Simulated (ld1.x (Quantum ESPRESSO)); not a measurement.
## Pseudopotential generation for promethium: TM, BLYP, scalar-relativistic.

ld1.x (Quantum ESPRESSO) 7.5 input, shortened:

```
&input
   title='Pm', zed=61., rel=1, dft='BLYP', iswitch=3,
   config='[Xe] 4f4.5 5d0.5 6s2 6p0'
 /
 &inputp
   pseudotype=2, tm=.true., lloc=1,
   nlcc=.true., rcore=1.05
 /
4
5S  1  0   2.00   0.00  2.40  2.40  0.0
5D  3  2   0.50   0.00  3.30  3.30  0.0
4F  4  3   4.50   0.00  1.65  1.65  0.0
5P  2  1   6.00   0.00  1.70  1.70  0.0
 &test
   configts(1)='4f4.5 5s2 5p6 5d0.5 6s2 6p0'
 /
```

Occupied shells without a wave of their own: 6s. They enter only through the test configuration that unscreens the potential, and ld1.x also counts them in the model core charge.

All-electron outer shells of the reference configuration (BLYP, scalar-relativistic, ld1.x):

```
shell  level (eV)  outermost node (bohr)  outermost maximum (bohr)
   4p     -239.55                   0.31                      0.58
   4d     -125.55                   0.29                      0.60
   5s      -43.28                   0.70                      1.29
   5p      -23.74                   0.75                      1.46
   4f       -4.43                      –                      0.63
   6s       -3.61                   1.72                      3.58
   5d       -2.16                   0.85                      2.15
   6p       -1.14                   2.06                      4.90
```

Calculated quality:

```json
{"Cutoffs needed": "160 Ry and 230 Ry (the cutoffs (Ry, on a coarse ladder) from which the occupation-weighted sum of valence levels, in a spherical-Bessel basis at the reference potential, stays within 10 and 1 mRy of its value at 400 Ry)", "Ghost test": "no extra level below or beside the all-electron valence levels (s, d, f, p tested) (spherical-Bessel basis up to 400 Ry, 20 bohr box)", "Configuration tests": "2 of 7 tests not solved or not reliable; not counted: 4f5 5s2 5p6 5d0 6s0 6p2 (solver errors, printed error -12.6 eV); 4f5 5s2 5p6 5d0 6s0 6p1 (solver errors, printed error -8.8 eV)"}
```

The potential misses its own reference levels by up to 0.4 eV. ld1.x takes every shell without a wave as core, so the model core holds the 6s electrons as well and exchange and correlation see them twice. This cancels in the reference configuration, but the file is broken for other ones, and its errors say nothing about a proper core correction.

Generation and tests took about 2.5 s on one core of a shared server CPU.
